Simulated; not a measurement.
Ionisation ladder of neptunium, from Np44+ to Np65+. Each ion is in the ground configuration listed by NIST, and IE = E(next ion) - E(this ion). All-electron calculation, scalar-relativistic Kohn-Sham, PBEsol, spin-polarised, spherical densities, finite nucleus; open shells are filled with parallel spins first (spin-orbit coupling, left out, can overturn this in heavy ions); Fermi nuclear charge, rms radius 5.7436 fm. Program: a radial shooting solver on a logarithmic mesh with Libxc functionals.

species	configuration	E (hartree)	IE, Delta-SCF (eV)	-e(HOMO) (eV)	HOMO	<r> HOMO (bohr)	IE, NIST (eV)	kind	error (eV)
Np44+	[Kr] 4d10 4f3	-27534.9661	2148.6	2111.8	4f up	0.297	2140	theory	+8.6
Np45+	[Kr] 4d10 4f2	-27456.0073	2224.3	2187.1	4f up	0.294	2230	theory	-5.7
Np46+	[Kr] 4d10 4f1	-27374.2675	2300.8	2263.2	4f up	0.292	2310	theory	-9.2
Np47+	[Kr] 4d10	-27289.7155	2701.0	2667.4	4d	0.313	2675	theory	+26.0
Np48+	[Kr] 4d9	-27190.4548	2772.7	2738.9	4d down	0.312	2745	theory	+27.7
Np49+	[Kr] 4d8	-27088.5618	2844.6	2810.7	4d down	0.310	2817	theory	+27.6
Np50+	[Kr] 4d7	-26984.0231	2916.9	2882.9	4d down	0.308	2894	theory	+22.9
Np51+	[Kr] 4d6	-26876.8279	2989.4	2955.3	4d down	0.306	2969	theory	+20.4
Np52+	[Kr] 4d5	-26766.9686	3080.9	3045.8	4d up	0.304	3041	theory	+39.9
Np53+	[Kr] 4d4	-26653.7461	3155.8	3120.4	4d up	0.303	3181	theory	-25.2
Np54+	[Kr] 4d3	-26537.7737	3231.0	3195.5	4d up	0.301	3255	theory	-24.0
Np55+	[Kr] 4d2	-26419.0383	3306.4	3270.8	4d up	0.300	3338	theory	-31.6
Np56+	[Kr] 4d1	-26297.5295	3382.1	3346.4	4d up	0.298	3413	theory	-30.9
Np57+	[Kr]	-26173.2401	3807.7	3773.4	4p	0.300	3718	theory	+89.7
Np58+	[Ar] 3d10 4s2 4p5	-26033.3099	3881.8	3847.8	4p down	0.299	3792	theory	+89.8
Np59+	[Ar] 3d10 4s2 4p4	-25890.6579	3954.7	3921.4	4p down	0.297	3872	theory	+82.7
Np60+	[Ar] 3d10 4s2 4p3	-25745.3260	4049.3	4014.2	4p up	0.296	3947	theory	+102.3
Np61+	[Ar] 3d10 4s2 4p2	-25596.5185	4124.7	4090.0	4p up	0.295	4353	theory	-228.3
Np62+	[Ar] 3d10 4s2 4p1	-25444.9382	4198.9	4164.9	4p up	0.294	4441	theory	-242.1
Np63+	[Ar] 3d10 4s2	-25290.6297	4680.4	4645.5	4s	0.281	4658	theory	+22.4
Np64+	[Ar] 3d10 4s1	-25118.6264	4766.5	4731.3	4s up	0.280	4744	theory	+22.5
Np65+	[Ar] 3d10	-24943.4595	7692.2	7611.8	3d	0.132	7610	theory	+82.2

Reference values: NIST Atomic Spectra Database (exp. = measured, semi-emp. = semi-empirical, theory = theoretical value adopted there). The ionisation energy per charge of the ion left behind rises most, in proportion, at Np65+ ([Ar] 3d10), from 73.331 to 116.55 eV. Open shells are spherical and high-spin; term and fine-structure splittings are not resolved. Spin-orbit splitting is averaged out at the scalar-relativistic level.

Timing: 23 timed runs behind this took 0.13 to 0.19 s of wall time each (median 0.17 s), on one thread (processor not recorded).
